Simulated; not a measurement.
Os, 76 electrons, occupied as [Xe] 4f14 5d6 6s2.

All-electron calculation, Dirac Kohn-Sham, PBE, spin-unpolarised, spherical densities, point nucleus; open shells are shared between the two j in proportion to 2j + 1. Program: a radial shooting solver on a logarithmic mesh with Libxc functionals.

Energy parts (eV):
total: -470260.98
kinetic: 533990.39
electron-nucleus: -1178519.50
Hartree: 183543.15
exchange-correlation: -9275.01

Orbitals (lengths in bohr, moments of r in powers of bohr; r(90%) holds 90 % of the orbital's charge):
| orbital | occ. | eigenvalue (eV) | <r> | r(90%) | small-component weight |
|---|---|---|---|---|---|
| 1s1/2 | 2 | -73770.07 | 0.01773 | 0.0323 | 8.27e-02 |
| 2s1/2 | 2 | -12838.09 | 0.07424 | 0.116 | 1.88e-02 |
| 2p1/2 | 2 | -12289.51 | 0.06130 | 0.102 | 1.89e-02 |
| 2p3/2 | 4 | -10758.08 | 0.06950 | 0.113 | 1.69e-02 |
| 3s1/2 | 2 | -2987.350 | 0.1933 | 0.284 | 6.23e-03 |
| 3p1/2 | 2 | -2742.398 | 0.1835 | 0.276 | 6.17e-03 |
| 3p3/2 | 4 | -2408.427 | 0.1986 | 0.297 | 5.61e-03 |
| 3d3/2 | 4 | -1998.969 | 0.1734 | 0.270 | 5.50e-03 |
| 3d5/2 | 6 | -1926.642 | 0.1781 | 0.276 | 5.34e-03 |
| 4s1/2 | 2 | -630.4157 | 0.4317 | 0.620 | 2.07e-03 |
| 4p1/2 | 2 | -527.6876 | 0.4357 | 0.634 | 1.98e-03 |
| 4p3/2 | 4 | -449.2483 | 0.4693 | 0.682 | 1.77e-03 |
| 4d3/2 | 4 | -280.9184 | 0.4825 | 0.722 | 1.57e-03 |
| 4d5/2 | 6 | -266.3923 | 0.4938 | 0.739 | 1.51e-03 |
| 5s1/2 | 2 | -91.3354 | 1.007 | 1.44 | 4.87e-04 |
| 5p1/2 | 2 | -59.6957 | 1.100 | 1.60 | 4.08e-04 |
| 4f5/2 | 6 | -53.3993 | 0.5525 | 0.902 | 1.12e-03 |
| 4f7/2 | 8 | -50.5943 | 0.5607 | 0.916 | 1.10e-03 |
| 5p3/2 | 4 | -47.4621 | 1.201 | 1.75 | 3.46e-04 |
| 5d3/2 | 2.4 | -6.9008 | 1.770 | 2.81 | 1.67e-04 |
| 6s1/2 | 2 | -6.1539 | 2.981 | 4.45 | 5.53e-05 |
| 5d5/2 | 3.6 | -5.8536 | 1.854 | 2.96 | 1.54e-04 |
| 6p1/2 | 0 | -1.6856 | 4.250 | 6.65 | 2.55e-05 |
| 6p3/2 | 0 | -1.1361 | 4.882 | 7.66 | 1.88e-05 |

The highest occupied level is 5d5/2 at -5.854 eV. For comparison, the ionisation energy in NIST's Atomic Spectra Database is 8.438 eV (measured). In exact Kohn-Sham theory the highest level is minus the ionisation energy, but local and semilocal functionals leave it too shallow, through self-interaction and a potential that decays too fast; potentials with the right tail come closer. Summed over all electrons, <r^2> = 66.78 bohr^2, which gives a Langevin (diamagnetic) susceptibility term of -52.9 x 10^-6 cm^3/mol. The density falls to 0.001 e/bohr^3 at r = 4.61 bohr.

Beside tabulated values, note that spin-unpolarised runs miss the spin-polarisation part of the exchange energy of open shells.

Timing: the calculation behind this took 0.23 s of wall time on one thread (processor not recorded).
